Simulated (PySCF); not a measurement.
Predicted microwave data (PBE0-D3(BJ)/def2-SVP geometry optimisation, gas phase (PySCF)) for one isomer of C9H8:

* Rotational constants: A = 2898, B = 1482, C = 986.6 MHz
* Dipole components: |μa| = 0.29 D, |μb| = 0.42 D, |μc| = 0.00 D
* Inertial defect: -3.13 u·Å²
* κ: -0.48

Question: Which structure is it? (One computed conformer of each.)
A. 1-phenyl-1-propyne (`CC#Cc1ccccc1`)
B. indene (`C1=Cc2ccccc2C1`)
C. 2-ethynyltoluene (`C#Cc1ccccc1C`)

Answer: C. It is C#Cc1ccccc1C, an asymmetric top, point group Cs. The candidates at the same level (rigid rotor, commonest isotopes):

```
        SMILES  A (MHz)  B (MHz)  C (MHz)  μa (D)  μb (D)  μc (D)  Δ (u·Å²)  point group                        rotor
  CC#Cc1ccccc1     5491    821.6    717.9    0.53    0.00    0.01     -3.19      near Cs  near-prolate asymmetric top
C1=Cc2ccccc2C1     3788     1583     1124    0.61    0.45    0.00     -3.14           Cs               asymmetric top
  C#Cc1ccccc1C     2898     1482    986.6    0.29    0.42    0.00     -3.13           Cs               asymmetric top
```

`C1=Cc2ccccc2C1` has A 31 % too high; `CC#Cc1ccccc1` has A 89 % too high. In the right answer the mirror of this Cs structure is the ab plane, so μc vanishes by symmetry. No structure here is proved a minimum.

Cost: 3 timed runs behind this (PBE0-D3(BJ)/def2-SVP geometry optimisation; inputs of 17 atoms) needed 35 to 63 s of wall time each, on one thread of Arm Neoverse V1 (where recorded). Some hosts were shared with other jobs.
